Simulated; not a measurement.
Reactions of CH₇OSbSi, SMILES `O[SiH2][CH2][SbH2]`.

Gas-phase electronic energies from the program, PBE0-D4/def2-TZVP geometries. CBS: MP2 limit from def2 TZ/QZ plus the TZ coupled-cluster correction, frozen cores. This one scheme is used for every species. DFT in def2-TZVPP. def2 core potentials past Kr. For Ga, Sb, Se outer-core shells are correlated without core-valence functions, which leaves a few kJ/mol of doubt a bond. Scalar relativity is left out up to krypton. Each species was taken in one conformer, which may not be the lowest.

| reaction | B2PLYP (kJ/mol) | PBE-D4 (kJ/mol) | CCSD/CBS(def2) (kJ/mol) |
| --- | --- | --- | --- |
| `O[SiH2][CH2][SbH2]` → `O[SiH]` + `[CH3][SbH2]` | 185 | 190 | 196 |
| `O[SiH2][CH2][SbH2]` + H₂Se → `O[SiH2][SeH]` + `[CH3][SbH2]` | -59 | -59 | -56 |
| `O[SiH2][CH2][SbH2]` + `N[SiH](O)F` → `N[SiH](F)[O][SbH2]` + `C[SiH2]O` | -31 | -25 | -25 |
| `O[SiH2][CH2][SbH2]` + `C[SiH](O)Cl` → `O[SiH2]C[SiH](O)Cl` + `[CH3][SbH2]` | -11 | -14 | -11 |
| `O[SiH2][CH2][SbH2]` + CH₃SH → `CS[SiH2]O` + `[CH3][SbH2]` | -60 | -61 | -55 |
| `O[SiH2][CH2][SbH2]` + H₂ → `[SbH3]` + `C[SiH2]O` | -44 | -35 | -36 |
| `O[SiH2][CH2][SbH2]` + `S[SiH](Cl)Cl` → `O[SiH2]S[SiH](Cl)Cl` + `[CH3][SbH2]` | -67 | -72 | -65 |
| `O[SiH2][CH2][SbH2]` + `[OH][GaH2]` → `[GaH2][O][SbH2]` + `C[SiH2]O` | -25 | -16 | -17 |
| `O[SiH2][CH2][SbH2]` + HCl → `O[SiH2]CCl` + `[SbH3]` | 51 | 50 | 59 |
| `O[SiH2][CH2][SbH2]` + NH₃ → `[NH2][SbH2]` + `C[SiH2]O` | 3 | 10 | 12 |

Task: Give the CCSD(T)/CBS values in the same order. (An estimate is asked.)

Result: Computed: 199, -56, -24, -12, -56, -30, -67, -16, 61, 14 kJ/mol.

Largest T1 diagnostic: 0.016, for `O[SiH]`.

Wall-clock times of runs on species here (2 to 13 atoms): PBE-D4/def2-TZVPP single point (22 runs), 0.1 to 6.5 s each on 2 to 4 threads, plus one NVIDIA H100 GPU for 2 of the runs; PBE0-D4/def2-TZVP vibrational analysis (20 runs), 0.15 s to 3.2 min each on 2 to 4 threads. They ran on various AMD EPYC, Arm Neoverse and Intel Xeon processors (where recorded). Some hosts and some GPUs were shared, and the program was a development build.
